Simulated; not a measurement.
One change: `C[N](C)[Ga]([F])[SH]` becomes `C[N](C)[Ga]([OH])[F]`.

PBE0-D4/def2-TZVP geometries, multiplicity 1. Each molecule was computed in one conformer, which needn't be the lowest.

Scalar relativity is left out up to krypton.

```json
{"property": "LUMO energy (PBE/def2-TZVPP) / eV", "`C[N](C)[Ga]([F])[SH]`": "-1.55"}
{"property": "HOMO energy (PBE0/def2-TZVPP) / eV", "`C[N](C)[Ga]([F])[SH]`": "-6.63"}
{"property": "HOMO–LUMO gap (B3LYP/def2-TZVPP) / eV", "`C[N](C)[Ga]([F])[SH]`": "5.50"}
{"property": "HOMO–LUMO gap (PBE/def2-TZVPP) / eV", "`C[N](C)[Ga]([F])[SH]`": "3.82"}
{"property": "HOMO energy (PBE/def2-TZVPP) / eV", "`C[N](C)[Ga]([F])[SH]`": "-5.36"}
{"property": "size of the dipole moment (B3LYP/def2-TZVPP) / D", "`C[N](C)[Ga]([F])[SH]`": "1.81"}
```

(1) What does the change do to each property? (An estimate is asked.)

Results:

(1) The calculation gave: 
```json
{"property": "LUMO energy (PBE/def2-TZVPP) / eV", "`C[N](C)[Ga]([OH])[F]`": "-1.62", "shift": "-0.07"}
{"property": "HOMO energy (PBE0/def2-TZVPP) / eV", "`C[N](C)[Ga]([OH])[F]`": "-6.63", "shift": "0.00"}
{"property": "HOMO–LUMO gap (B3LYP/def2-TZVPP) / eV", "`C[N](C)[Ga]([OH])[F]`": "5.41", "shift": "-0.09"}
{"property": "HOMO–LUMO gap (PBE/def2-TZVPP) / eV", "`C[N](C)[Ga]([OH])[F]`": "3.71", "shift": "-0.11"}
{"property": "HOMO energy (PBE/def2-TZVPP) / eV", "`C[N](C)[Ga]([OH])[F]`": "-5.33", "shift": "0.03"}
{"property": "size of the dipole moment (B3LYP/def2-TZVPP) / D", "`C[N](C)[Ga]([OH])[F]`": "1.35", "shift": "-0.46"}
```

Dipoles are sizes alone; their direction can turn.

B3LYP here is the variant with VWN-RPA as its local correlation; programs differ in this.

Positive LUMOs are unbound, so they and the gaps depend on the basis.

Wall-clock times of runs on species here (13 atoms): PBE0-D4/def2-TZVPP single point (2 runs), 2.2 to 7.5 s each; PBE0-D4/def2-TZVP relaxation (2 runs), 27 to 36 s each. They ran on one NVIDIA H100 GPU, with 2 threads of AMD EPYC 7R13. The hosts and some GPUs were shared, so the times are rough. The program was a development build.
